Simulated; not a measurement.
Computed with frozen-core CCSD(T)/cc-pVTZ // CAM-B3LYP-D3(BJ)/def2-TZVP. The geometry is that of the parent before the electron was removed.

Input:
```yaml
crystal:
  periodic: [false, false, false]
  atoms:
    - { symbol: N, position_ang: [1.300025, -0.248498, -0.038688] }
    - { symbol: C, position_ang: [0.169185, -0.032596, -0.004924] }
    - { symbol: B, position_ang: [-1.262223, 0.240817, 0.03776] }
    - { symbol: N, position_ang: [-2.486893, 0.4753, 0.074039] }
    - { symbol: H, position_ang: [2.279905, -0.435023, -0.068186] }
basis:
  gaussian: { orbitals: cc-pVTZ }
correlation:
  method: ccsd_t
total_charge: 1
magnetization:
  spin_polarized: true
  initial_magnetization: 1
```

Output:

```
WARN dft: RAYON_NUM_THREADS=2 ignored (pool sized by the plan → 2); use --threads N
Functional definition: HF
802 factors; integrals over basis functions are off by at most 1.2e-3 eV
mean field evaluation 1: about -4667.5924 eV, gradient 3.0e1 eV
mean field evaluation 2: about -4667.5972 eV, gradient 3.0e1 eV
mean field evaluation 4: about -4671.6293 eV, gradient 3.7e0 eV
mean field evaluation 8: about -4671.7525 eV, gradient 3.6e-1 eV
mean field evaluation 16: about -4671.7181 eV, gradient 2.4e0 eV
mean field evaluation 32: about -4671.8459 eV, gradient 2.5e-7 eV
mean field evaluation 64: about -4671.7560 eV, gradient 3.3e-1 eV
mean field evaluation 96: about -4671.7723 eV, gradient 1.5e0 eV
mean field evaluation 128: about -4671.1317 eV, gradient 7.2e0 eV
mean field evaluation 160: about -4671.7718 eV, gradient 1.4e0 eV
mean field evaluation 192: about -4671.1566 eV, gradient 7.5e0 eV
mean field evaluation 224: about -4671.6473 eV, gradient 7.4e-1 eV
mean field evaluation 256: about -4671.3902 eV, gradient 6.3e-2 eV
mean field evaluation 288: about -4671.8459 eV, gradient 2.3e-6 eV
mean field evaluation 320: about -4671.6521 eV, gradient 4.0e0 eV
mean field evaluation 352: about -4666.8514 eV, gradient 3.0e-1 eV
mean field evaluation 384: about -4666.2130 eV, gradient 7.4e-4 eV
mean field evaluation 416: about -4668.1453 eV, gradient 2.1e-1 eV
mean field evaluation 448: about -4668.9910 eV, gradient 1.2e1 eV
mean field evaluation 480: about -4668.9059 eV, gradient 3.3e-1 eV
mean field evaluation 512: about -4671.6568 eV, gradient 9.1e-1 eV
mean field evaluation 544: about -4671.6922 eV, gradient 3.5e-1 eV
mean field evaluation 576: about -4671.1449 eV, gradient 1.1e0 eV
mean field evaluation 608: about -4668.9222 eV, gradient 3.9e-3 eV
mean field evaluation 640: about -4666.7706 eV, gradient 6.5e0 eV
mean field evaluation 672: about -4671.7444 eV, gradient 4.8e-1 eV
mean field evaluation 704: about -4671.7564 eV, gradient 2.2e0 eV
mean field evaluation 736: about -4671.7376 eV, gradient 4.5e-1 eV
mean field evaluation 768: about -4671.7026 eV, gradient 2.1e-1 eV
mean field evaluation 800: about -4671.7455 eV, gradient 3.1e-1 eV
mean field evaluation 832: about -4670.6316 eV, gradient 3.5e0 eV
mean field evaluation 864: about -4671.8444 eV, gradient 2.2e-1 eV
mean field evaluation 896: about -4671.8459 eV, gradient 2.2e-4 eV
mean field evaluation 928: about -4671.7055 eV, gradient 2.7e-1 eV
mean field evaluation 960: about -4671.7443 eV, gradient 3.1e-1 eV
mean field evaluation 992: about -4668.1353 eV, gradient 1.7e-1 eV
mean field evaluation 1024: about -4665.7490 eV, gradient 5.7e0 eV
mean field evaluation 1056: about -4666.8824 eV, gradient 5.6e-2 eV
mean field -4671.84588316 eV, -171.6871695152 hartree, gradient 2.5e-6 eV, S^2 1.063739; 18 other end points of the search recorded, 0 dependent functions left out
determinant -4671.84588316 eV, -171.6871695152 hartree, with singles and doubles -4687.79854630 eV, -172.2734190724 hartree
determinant -4671.39058389 eV, -171.6704375757 hartree, with singles and doubles -4687.29977507 eV, -172.2550895680 hartree
determinant -4668.92216081 eV, -171.5797247007 hartree, with singles and doubles -4683.69605112 eV, -172.1226551555 hartree
determinant -4671.84588316 eV, -171.6871695152 hartree, with singles and doubles -4687.69845481 eV, -172.2697407783 hartree
determinant -4671.39058389 eV, -171.6704375757 hartree, with singles and doubles -4687.26008957 eV, -172.2536311528 hartree
4 core orbitals not correlated
reference -4671.84588316 eV, -171.6871695152 hartree; 9, 8 occupied and 121, 122 virtual orbitals, 802 factors
second order -14.87589530 eV of doubles, -0.00000000 eV of singles
cycle   1  -15.85256542 eV  change    6.2e-6 eV  update   5.1e-6
perturbative correction -0.83994570 eV, -0.0308674352 hartree
Total energy: -4688.53839428 eV, -172.3006079845 hartree
```

Cost: around 4 core-minutes (rough).
